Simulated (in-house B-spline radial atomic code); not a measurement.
Response of Fr⁺ as one setting changes: the share of exact exchange in a PBE hybrid. A dash marks a strongly mixed or unbound state. Computed with a B-spline radial code for spherical atoms: linear response of the closed shell [Xe] 4f14 5d10 6s2 6p6 with the functional's adiabatic kernel; scalar-relativistic (spin-free one-electron X2C), finite nucleus, no spin-orbit coupling, no double excitations, S, P, D and F terms only; shells from n = 4 respond. Only terms of natural parity with L up to 3 were computed.

Spin-orbit coupling is strong here, so these LS terms don't match observed levels.

| share of exact exchange in a PBE hybrid | lowest 1P (eV) | lowest 3P, Tamm-Dancoff (eV) | minus highest occupied level (eV) | α (bohr³) |
| --- | --- | --- | --- | --- |
| 0 | 6p → 7s 11.651 | 6p → 7s 11.304 | 17.462 | 20.52 |
| 0.1 | 6p → 7s 11.849 | 6p → 7s 11.482 | 18.012 | 20.33 |
| 0.2 | ? | ? | ? | ? |
| 0.3 | 6p → 7s 12.245 | 6p → 7s 11.831 | 19.117 | 19.97 |
| 0.4 | 6p → 7s 12.442 | 6p → 7s 12.000 | 19.672 | 19.8 |
| 0.5 | 6p → 7s 12.639 | 6p → 7s 12.166 | 20.229 | 19.63 |
| 0.6 | 6p → 7s 12.835 | 6p → 7s 12.327 | 20.787 | 19.48 |
| 0.7 | 6p → 7s 13.031 | 6p → 7s 12.483 | 21.348 | 19.32 |
| 0.8 | 6p → 7s 13.225 | 6p → 7s 12.633 | 21.909 | 19.18 |
| 0.9 | ? | ? | ? | ? |
| 1 | 6p → 7s 13.612 | - | 23.036 | 18.9 |

**Question.** What belongs in the row for 0.2?

**Answer.** lowest 1P (eV): 6p → 7s 12.047; lowest 3P, Tamm-Dancoff (eV): 6p → 7s 11.658; minus highest occupied level (eV): 18.563; α (bohr³): 20.14.

**Question.** What belongs in the row for 0.9?

**Answer.** lowest 1P (eV): 6p → 7s 13.419; lowest 3P, Tamm-Dancoff (eV): 6p → 7s 12.777; minus highest occupied level (eV): 22.472; α (bohr³): 19.03.

Timing: 4 timed runs behind this took 8.1 to 10 s of wall time each, on one thread of Arm Neoverse N1. The hosts were shared with other jobs.
